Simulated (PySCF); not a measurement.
CH4FGaO2 (SMILES C[O][Ga]([OH])[F]), singlet, geometry from GFN2-xTB (such geometries of metal compounds can be far from the true shape).

Here is a job for PySCF.
```python
from pyscf import gto, scf, dft, solvent

mol = gto.M(
    atom='''
Ga    0.04524039    0.29266535    0.19286742
F     0.95387973    1.77554827    0.30664680
O    -1.14733222   -0.04658483    1.41825535
H    -1.26037591    0.60042947    2.11541022
O     0.39251717   -0.77019221   -1.15770158
C    -0.24669131   -2.01613417   -1.41119949
H    -0.72302975   -1.96045530   -2.39259076
H     0.51816791   -2.79593876   -1.41593644
H    -1.00346352   -2.26557441   -0.66282754
''',
    basis='6-31g',
    verbose=3,
)

mf = dft.RKS(mol)
mf.xc = 'pbe'
mf = mf.PCM()
mf.with_solvent.method = 'IEF-PCM'
mf.with_solvent.eps = 8.93
mf.with_solvent.lebedev_order = 11
mf.kernel()
```

Problem. What number of basis functions does PBE/6-31G, IEF-PCM(dichloromethane) (PySCF) give?

Solution. 71

Problem. Predict the nuclear repulsion energy from PBE/6-31G, IEF-PCM(dichloromethane).

Solution. 389.8599 Eh

Problem. Predict the dipole moment from PBE/6-31G, IEF-PCM(dichloromethane).

Solution. 2.45 D
